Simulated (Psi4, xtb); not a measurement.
Interaction energy at the lowest point of the other level's approach curve of weakly bound pairs, at GFN1-xTB and at SAPT0.

Values in kJ/mol, from Psi4 and xtb. Where two bases are given, the first is that of GFN1-xTB. SAPT0 is a level with its own limits. The orientations were chosen at GFN2-xTB, which favours that level's own wells.

| system | basis | GFN1-xTB | SAPT0 | GFN1-xTB − SAPT0 |
|---|---|---|---|---|
| C=O.[SiH3][SiH3] singlet | — / jun-cc-pVDZ | -24.3 | -6.5 | -17.9 |
| CCl.[SiH3][SiH3] singlet | — / jun-cc-pVDZ | -11.7 | -5.0 | -6.7 |
| C1CC1.CCl singlet | — / jun-cc-pVDZ | -5.0 | -6.2 | 1.2 |
| BrBr.[GeH4] singlet | — / jun-cc-pVDZ | -19.2 | -2.5 | -16.7 |
| B1NBNBN1.[H][H] singlet | — / jun-cc-pVDZ | -1.6 | -1.6 | 0.0 |
| F[Si](F)(F)F.Fc1c(F)c(F)c(F)c(F)c1F singlet | — / jun-cc-pVDZ | -11.1 | -2.5 | -8.5 |
| O=S=O.[SiH3][SiH3] singlet | — / jun-cc-pVDZ | -8.1 | -4.0 | -4.2 |
| S=C=S.[SiH4] singlet | — / jun-cc-pVDZ | -10.5 | -3.2 | -7.3 |
| ClCl.[GeH4] singlet | — / jun-cc-pVDZ | -15.0 | -0.4 | -14.6 |
| CCl.[CH3][Al]([CH3])[CH3] singlet | — / jun-cc-pVDZ | -59.3 | -20.0 | -39.3 |
| C=C.S=C=S singlet | — / jun-cc-pVDZ | -4.4 | -3.3 | -1.1 |
| Br.ClB(Cl)Cl singlet | — / jun-cc-pVDZ | -4.6 | -3.2 | -1.4 |
| N.[SiH3]Cl singlet | — / jun-cc-pVDZ | -18.6 | -10.3 | -8.2 |
| C.CO singlet | — / jun-cc-pVDZ | -3.8 | -2.6 | -1.1 |

Q: What do these rows say about the size and sign of the difference from SAPT0?

A: The mean difference from SAPT0 is -9.0 kJ/mol (median -7.0) and the mean absolute one 9.2 kJ/mol (median 7.0); GFN1-xTB lies above in 1 and below in 13 of 14 cases. It is closest for B1NBNBN1.[H][H] singlet (0.0), C=C.S=C=S singlet (-1.1), C.CO singlet (-1.1) and furthest off for CCl.[CH3][Al]([CH3])[CH3] singlet (-39.3), C=O.[SiH3][SiH3] singlet (-17.9), BrBr.[GeH4] singlet (-16.7).
